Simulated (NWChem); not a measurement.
|  | SMILES | formula | geometry optimised at |
|---|---|---|---|
| A | [GeH3][Zn][I] | ZnGeH3I | PBE0/def2-SVP |
| B | [GeH3][Be][I] | BeGeH3I | PBE0/def2-SVP |
| C | [Mg]([I])[GeH3] | MgGeH3I | PBE0/def2-SVP |
| D | [GeH3][Se]I | GeH3SeI | PBE0/def2-SVP |

### Question
Rank by static isotropic polarisability, lowest first, as NWChem gives it at PBE/def2-SVPD; def2 core potentials past Kr.

### Answer
B (93.1 bohr³), D (101.3 bohr³), A (107.7 bohr³), C (112.9 bohr³)
